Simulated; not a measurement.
Isoelectronic series with 54 electrons, each ion in its NIST ground configuration. Method: scalar-relativistic Kohn-Sham, LDA (Slater exchange, Perdew-Wang correlation), spin-unpolarised, spherical densities, finite nucleus; Fermi nuclear charge, rms radius of each element as measured or else 0.836 A^(1/3) + 0.57 fm; computed with a radial shooting solver on a logarithmic mesh with Libxc functionals. Total energies (hartree) and orbital eigenvalues (hartree) (* marks an orbital that is empty in some or all of the ions):

[
 {"ion": "Ho13+", "configuration": "[Kr] 4d10 4f6 5s2", "E (hartree)": "-12554.1718", "5p*": "-8.63997", "4f": "-9.50691", "5s*": "-9.93280", "4d": "-15.49364", "4p": "-20.85801"},
 {"ion": "Er14+", "configuration": "[Kr] 4d10 4f7 5s1", "E (hartree)": "-13012.7076", "5p*": "-9.50568", "4f": "-10.51815", "5s*": "-10.87548", "4d": "-16.74405", "4p": "-22.30867"},
 {"ion": "Tm15+", "configuration": "[Kr] 4d10 4f8", "E (hartree)": "-13481.2200", "5p*": "-10.39255", "4f": "-11.56421", "5s*": "-11.84436", "4d": "-18.03430", "4p": "-23.80406"},
 {"ion": "Yb16+", "configuration": "[Kr] 4d10 4f8", "E (hartree)": "-13959.8357", "5p*": "-11.45260", "4f": "-12.98606", "5s*": "-13.00303", "4d": "-19.71408", "4p": "-25.71080"},
 {"ion": "Lu17+", "configuration": "[Kr] 4d10 4f8", "E (hartree)": "-14448.2583", "5p*": "-12.55851", "4f": "-14.47777", "5s*": "-14.21138", "4d": "-21.46370", "4p": "-27.69245"},
 {"ion": "Hf18+", "configuration": "[Kr] 4d10 4f8", "E (hartree)": "-14946.6095", "5p*": "-13.71005", "4f": "-16.03844", "5s*": "-15.46939", "4d": "-23.28241", "4p": "-29.74833"},
 {"ion": "Ta19+", "configuration": "[Kr] 4d10 4f8", "E (hartree)": "-15454.9120", "5p*": "-14.90701", "4f": "-17.66731", "5s*": "-16.77702", "4d": "-25.16961", "4p": "-31.87793"},
 {"ion": "W20+", "configuration": "[Kr] 4d10 4f8", "E (hartree)": "-15973.2616", "5p*": "-16.14928", "4f": "-19.36375", "5s*": "-18.13436", "4d": "-27.12482", "4p": "-34.08089"},
 {"ion": "Re21+", "configuration": "[Kr] 4d10 4f8", "E (hartree)": "-16501.7675", "5p*": "-17.43674", "4f": "-21.12721", "5s*": "-19.54156", "4d": "-29.14764", "4p": "-36.35692"},
 {"ion": "Os22+", "configuration": "[Kr] 4d10 4f8", "E (hartree)": "-17040.4814", "5p*": "-18.76934", "4f": "-22.95724", "5s*": "-20.99875", "4d": "-31.23776", "4p": "-38.70585"},
 {"ion": "Ir23+", "configuration": "[Kr] 4d10 4f8", "E (hartree)": "-17589.5874", "5p*": "-20.14703", "4f": "-24.85344", "5s*": "-22.50627", "4d": "-33.39491", "4p": "-41.12755"},
 {"ion": "Pt24+", "configuration": "[Kr] 4d10 4f8", "E (hartree)": "-18149.1070", "5p*": "-21.56982", "4f": "-26.81545", "5s*": "-24.06427", "4d": "-35.61887", "4p": "-43.62200"},
 {"ion": "Au25+", "configuration": "[Kr] 4d10 4f8", "E (hartree)": "-18719.1966", "5p*": "-23.03770", "4f": "-28.84297", "5s*": "-25.67313", "4d": "-37.90948", "4p": "-46.18918"},
 {"ion": "Hg26+", "configuration": "[Kr] 4d10 4f8", "E (hartree)": "-19299.9299", "5p*": "-24.55072", "4f": "-30.93575", "5s*": "-27.33311", "4d": "-40.26660", "4p": "-48.82915"},
 {"ion": "Tl27+", "configuration": "[Kr] 4d10 4f8", "E (hartree)": "-19891.4686", "5p*": "-26.10891", "4f": "-33.09353", "5s*": "-29.04465", "4d": "-42.69012", "4p": "-51.54198"},
 {"ion": "Pb28+", "configuration": "[Kr] 4d10 4f8", "E (hartree)": "-20493.8893", "5p*": "-27.71234", "4f": "-35.31613", "5s*": "-30.80807", "4d": "-45.17995", "4p": "-54.32778"},
 {"ion": "Bi29+", "configuration": "[Kr] 4d10 4f8", "E (hartree)": "-21107.3472", "5p*": "-29.36108", "4f": "-37.60335", "5s*": "-32.62385", "4d": "-47.73603", "4p": "-57.18671"},
 {"ion": "Po30+", "configuration": "[Kr] 4d10 4f8", "E (hartree)": "-21731.9205", "5p*": "-31.05522", "4f": "-39.95504", "5s*": "-34.49236", "4d": "-50.35832", "4p": "-60.11893"},
 {"ion": "At31+", "configuration": "[Kr] 4d10 4f8", "E (hartree)": "-22367.9267", "5p*": "-32.79484", "4f": "-42.37104", "5s*": "-36.41435", "4d": "-53.04677", "4p": "-63.12462"},
 {"ion": "Rn32+", "configuration": "[Kr] 4d10 4f8", "E (hartree)": "-23014.9553", "5p*": "-34.58008", "4f": "-44.85126", "5s*": "-38.38952", "4d": "-55.80144", "4p": "-66.20407"},
 {"ion": "Fr33+", "configuration": "[Kr] 4d10 4f8", "E (hartree)": "-23673.9069", "5p*": "-36.41103", "4f": "-47.39554", "5s*": "-40.41950", "4d": "-58.62222", "4p": "-69.35740"},
 {"ion": "Ra34+", "configuration": "[Kr] 4d10 4f8", "E (hartree)": "-24344.5348", "5p*": "-38.28782", "4f": "-50.00379", "5s*": "-42.50430", "4d": "-61.50918", "4p": "-72.58492"}
]

4f drops below 5s between Yb16+ and Lu17+.

Time and hardware: 22 timed runs behind this needed 0.14 to 0.16 s of wall time each (median 0.15 s), on one thread (processor not recorded).
